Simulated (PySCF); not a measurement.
Geometry (Å), X unknown:
| atom | x | y | z |
| --- | --- | --- | --- |
| X1 | 0.00 | 0.00 | 0.00 |
| C2 | -0.01 | 0.00 | 1.98 |
| O3 | -0.03 | 0.01 | 3.12 |
| C4 | 0.01 | 0.01 | -1.98 |
| O5 | 0.01 | 0.02 | -3.11 |
| C6 | 1.98 | 0.00 | 0.00 |
| O7 | 3.12 | 0.00 | -0.01 |
| C8 | -1.98 | -0.01 | -0.01 |
| O9 | -3.11 | -0.03 | -0.02 |
| C10 | -0.01 | 1.98 | 0.01 |
| O11 | -0.01 | 3.11 | 0.01 |
| C12 | 0.01 | -1.98 | 0.00 |
| O13 | 0.02 | -3.11 | 0.01 |

Total charge 0, multiplicity 1, GFN2-xTB geometry.

GIAO shieldings of the other atoms, PBE, x2c-SVPall-2c with free s on X and x2c-SVPall-2c elsewhere, two-component X2C with screened spin–orbit coupling, IEF-PCM water (PySCF).

```tsv
atoms	spin-free (ppm)	with spin–orbit (ppm)
O3/O5/O7/O9/O11/O13	-19.5	-20.2
C2/C4/C6/C8/C10/C12	4.5	9.6
```

The difference holds spin–orbit coupling.

What is X, and roughly what is its own shielding with spin–orbit coupling?

Answers

X is molybdenum (Mo); σ = 2164 ppm at X1. The compound is Mo(CO)6, C6MoO6.

Run times: of two timed runs behind this (inputs of 13 atoms), the shorter needed 44 s of wall time and the longer 79 s, on one thread of Intel Xeon 6975P-C. The hosts were shared with other jobs.
